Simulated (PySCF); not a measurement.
C₃H₃Cl₂FO.
SMILES with atom numbers: `[F:1][C:2]([Cl:3])([Cl:4])[C@@H:5]1[CH2:6][O:7]1` (hydrogens: H8 on C5; H9, H10 on C6)

Method: PBE0-D3(BJ)/def2-SVP geometry optimisation, gas phase in PySCF 2.14.0; density fitting, grid level 1; the optimiser is geomeTRIC in internal coordinates, started from a GFN2-xTB structure with every atom displaced at random (about 0.01 Å).

Step 0: E = -32937.3238 eV
```
atom  x, y, z in Å  |  force x, y, z in eV/Å
F1     -1.8611   -0.6568   -1.2201   -0.067   0.127  -0.044
C2     -1.1865   -0.0561   -0.2266    0.101  -0.119  -0.248
Cl3    -1.4442    1.6967   -0.3324    0.106  -0.197  -0.023
Cl4    -1.8189   -0.6690    1.3082   -0.121  -0.118   0.202
C5      0.2774   -0.4466   -0.3307    0.300   1.193   0.746
C6      1.2996    0.2859    0.4366   -0.189  -0.660   0.092
O7      1.1612    0.4388   -0.9395    0.018   0.271  -0.771
H8      0.4265   -1.4899   -0.5544   -0.085  -0.752  -0.132
H9      2.1877   -0.2483    0.7784    0.165  -0.165   0.022
H10     1.0086    1.1245    1.0594   -0.229   0.420   0.157
```

**Question.** Estimate the geometry and energy of step 1. (The exact step hangs on the optimiser's Hessian estimate; all steps are aligned on step 0, rigid shifts and turns removed.)

**Answer.** E = -32937.3763 eV, largest force 0.263 eV/Å
```
atom  x, y, z in Å  |  force x, y, z in eV/Å
F1     -1.8252   -0.5602   -1.2863   -0.016  -0.064  -0.090
C2     -1.1862   -0.0633   -0.2217    0.053   0.028   0.118
Cl3    -1.4074    1.6857   -0.2013   -0.055   0.149  -0.007
Cl4    -1.9025   -0.7900    1.2429    0.044  -0.013  -0.055
C5      0.2767   -0.4477   -0.2747    0.032  -0.251  -0.069
C6      1.3129    0.3098    0.4113    0.013   0.110   0.142
O7      1.1527    0.3719   -0.9889   -0.087   0.001  -0.087
H8      0.3916   -1.5339   -0.4305   -0.030   0.125   0.057
H9      2.2047   -0.2146    0.7721    0.021  -0.031   0.004
H10     1.0331    1.2213    0.9560    0.026  -0.055  -0.014
```

The energy changes by -0.0525 eV. The first-order estimate −F·Δx gives -0.1018 eV and the mean of the old and new forces, exact on a quadratic surface, -0.0487 eV. The step makes an angle of 82° with the force vector and moves no atom by more than 0.161 Å.

What follows is the cost of the whole optimisation. Hardware: one thread, Arm Neoverse N1 (aarch64), on a shared host. Cost: 53 s of wall time, 0.51 GiB resident at most.
